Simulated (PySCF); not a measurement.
Field gradients from PBE0/pcSseg-1 densities (PySCF, non-relativistic) at GFN2-xTB geometries, isolated species, one conformer each; χzz is the principal value of largest magnitude, with Q(14N) = 0.02044 b. GFN2-xTB bond lengths can be off by several hundredths of an ångström, more for odd bonds, and the gradients follow them. The small basis limits the accuracy of the gradients.

Question: Rank these 14N sites by the size of the quadrupole coupling, smallest first.
A. N9 (pyridine-type nitrogen) in `[CH3:1][n:2]1[cH:3][c:4]([C:5]([F:6])([F:7])[F:8])[n:9][n:10]1`
B. The nitrile nitrogen of `C=C(C#N)C[SiH2]Cl`
C. N6 (pyrrole-type nitrogen) in `[F:1][C:2]([F:3])([F:4])[CH2:5][n:6]1[cH:7][n:8][n:9][cH:10]1`
D. N7 (pyrrole-type nitrogen) in `[N:1]#[C:2][c:3]1[p:4][cH:5][cH:6][n:7]1[CH:8]1[CH2:9][CH2:10]1`
E. N1 (silicon-bound nitrogen) in `[NH2:1][SiH2:2][O:3][Si@@H:4]1[CH2:5][NH:6][SiH2:7]1`

Answer: D (2.600 MHz), C (3.141 MHz), E (4.428 MHz), B (4.685 MHz), A (5.309 MHz).

All sites together:

```tsv
nucleus	site	Vzz (au)	η	χzz (MHz)
14N	the nitrile nitrogen of C=C(C#N)C[SiH2]Cl	-0.975	0.03	-4.685
14N	N9 (pyridine-type nitrogen) in [CH3:1][n:2]1[cH:3][c:4]([C:5]([F:6])([F:7])[F:8])[n:9][n:10]1	-1.105	0.05	-5.309
14N	N1 (silicon-bound nitrogen) in [NH2:1][SiH2:2][O:3][Si@@H:4]1[CH2:5][NH:6][SiH2:7]1	-0.922	0.36	-4.428
14N	N7 (pyrrole-type nitrogen) in [N:1]#[C:2][c:3]1[p:4][cH:5][cH:6][n:7]1[CH:8]1[CH2:9][CH2:10]1	-0.541	0.22	-2.600
14N	N6 (pyrrole-type nitrogen) in [F:1][C:2]([F:3])([F:4])[CH2:5][n:6]1[cH:7][n:8][n:9][cH:10]1	-0.654	0.41	-3.141
```

Cost: 5 timed runs behind this (PBE0/pcSseg-1 NMR shielding; inputs of 13 to 17 atoms) needed 21 to 48 s of wall time each (median 26 s), on one thread of various Arm Neoverse and Intel Xeon processors. The hosts were shared with other jobs, which can slow a run.
